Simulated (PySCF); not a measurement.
Spinor energies of Rn⁸²⁺ (radon, charge +82)

Start: [He] 2s2. Calculated with PySCF 2.14 in an uncontracted even-tempered set (16 s from 19 bohr⁻², ratio 2.6; 14 p from 25 bohr⁻², ratio 2.6; 7 d from 25 bohr⁻², ratio 2.8; 4 f from 480 bohr⁻², ratio 2.8): generalised Hartree-Fock with the X2C-1e Hamiltonian and a Gaussian nucleus; spin-orbit coupling (SO) screened by Boettger's factors.

```csv
spinor shell,electrons,"ε, screened SO (eV)",weight of nominal j (screened SO),"rms radius, screened SO (bohr)"
1s1/2,2,-110037.8,1.000,0.0168
2s1/2,2,-27532.8,1.000,0.0657
```

| quantity | screened SO |
| --- | --- |
| E (hartree) | -10278.92187 |
| M_J | 0 |
| ⟨J²⟩ | 0.000 |
| ⟨L²⟩ | 0.000 |
| ⟨S²⟩ | 0.000 |

Breit and QED terms are absent; they matter most for the inner s and p1/2 levels.

Densities and radii are taken from the X2C orbitals without a picture-change correction, which distorts them close to the nucleus.
